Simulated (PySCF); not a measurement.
Isomers of C6H11F3Ge side by side.

PySCF, B3LYP/def2-SVPD, density fitting, gas phase; each molecule at its own PBE0-D3(BJ)/def2-SVP geometry, one conformer. Singlet excitations by full TDDFT with frozen cores, triplets by Tamm–Dancoff TDDFT and ionisation energies by ΔSCF, from the lowest of the holes tried. 

Reference: `FC(F)(F)[C@@H]1CC[CH2][GeH2][CH2]1`, with HOMO energy -7.71 eV, LUMO energy 0.05 eV, lowest singlet excitation 6.91 eV, lowest triplet excitation 6.76 eV, mean polarisability 100.4 au and vertical ionisation energy 9.70 eV.

Changes against it:

```json
{"molecule": "[CH3][Ge@@H]1[CH2]C[C@@H](C(F)(F)F)[CH2]1", "Δ electronic energy (kcal/mol)": "-5.8", "Δ HOMO energy (eV)": "-0.19", "Δ LUMO energy (eV)": "+0.10", "Δ lowest singlet excitation (eV)": "+0.28", "Δ lowest triplet excitation (eV)": "+0.30", "Δ mean polarisability (au)": "+1.3", "Δ vertical ionisation energy (eV)": "+0.22"}
{"molecule": "[CH3][Ge@@H]1[CH2]C[C@H](C(F)(F)F)[CH2]1", "Δ electronic energy (kcal/mol)": "-5.8", "Δ HOMO energy (eV)": "-0.17", "Δ LUMO energy (eV)": "+0.11", "Δ lowest singlet excitation (eV)": "+0.27", "Δ lowest triplet excitation (eV)": "+0.28", "Δ mean polarisability (au)": "+1.3", "Δ vertical ionisation energy (eV)": "+0.21"}
{"molecule": "C[C@@H]1[CH2][GeH2][CH2][C@H]1C(F)(F)F", "Δ electronic energy (kcal/mol)": "+1.4", "Δ HOMO energy (eV)": "-0.27", "Δ LUMO energy (eV)": "+0.01", "Δ lowest singlet excitation (eV)": "+0.30", "Δ lowest triplet excitation (eV)": "+0.12", "Δ mean polarisability (au)": "+0.2", "Δ vertical ionisation energy (eV)": "+0.34"}
{"molecule": "[CH3][Ge@@H]1[CH2]CC[C@H]1C(F)(F)F", "Δ electronic energy (kcal/mol)": "-5.9", "Δ HOMO energy (eV)": "-0.21", "Δ LUMO energy (eV)": "+0.09", "Δ lowest singlet excitation (eV)": "+0.29", "Δ lowest triplet excitation (eV)": "+0.27", "Δ mean polarisability (au)": "+0.8", "Δ vertical ionisation energy (eV)": "+0.21"}
```

Rows whose labels were lost:

```json
{"row": "P", "Δ electronic energy (kcal/mol)": "+2.4", "Δ HOMO energy (eV)": "-0.25", "Δ LUMO energy (eV)": "-0.02", "Δ lowest singlet excitation (eV)": "+0.20", "Δ lowest triplet excitation (eV)": "+0.06", "Δ mean polarisability (au)": "+1.2", "Δ vertical ionisation energy (eV)": "+0.28"}
{"row": "Q", "Δ electronic energy (kcal/mol)": "-6.0", "Δ HOMO energy (eV)": "-0.20", "Δ LUMO energy (eV)": "+0.13", "Δ lowest singlet excitation (eV)": "+0.31", "Δ lowest triplet excitation (eV)": "+0.28", "Δ mean polarisability (au)": "+0.8", "Δ vertical ionisation energy (eV)": "+0.21"}
{"row": "R", "Δ electronic energy (kcal/mol)": "+3.0", "Δ HOMO energy (eV)": "-0.05", "Δ LUMO energy (eV)": "-0.03", "Δ lowest singlet excitation (eV)": "0.00", "Δ lowest triplet excitation (eV)": "-0.02", "Δ mean polarisability (au)": "+1.6", "Δ vertical ionisation energy (eV)": "+0.05"}
```

Problem. Which row belongs to which of `[CH3][Ge@@H]1[CH2]CC[C@@H]1C(F)(F)F`, `FC(F)(F)C[C@H]1CC[CH2][GeH2]1` and `C[C@@H]1[CH2][GeH2][CH2][C@@H]1C(F)(F)F`?

Solution. P = `C[C@@H]1[CH2][GeH2][CH2][C@@H]1C(F)(F)F`, Q = `[CH3][Ge@@H]1[CH2]CC[C@@H]1C(F)(F)F` and R = `FC(F)(F)C[C@H]1CC[CH2][GeH2]1`. P and Q are told apart most clearly by the electronic energy (+2.4 against -6.0 kcal/mol); P and R are told apart most clearly by the vertical ionisation energy (+0.28 against +0.05 eV); Q and R are told apart most clearly by the electronic energy (-6.0 against +3.0 kcal/mol); Q comes close to the labelled row of `[CH3][Ge@@H]1[CH2]CC[C@H]1C(F)(F)F` in every column.

Timing: 8 timed runs behind this (TDDFT B3LYP/def2-SVPD; inputs of 21 atoms) needed 9.1 to 23 min of wall time each (median 12 min), on one thread of various Arm Neoverse processors. The hosts were shared, so the times are rough.
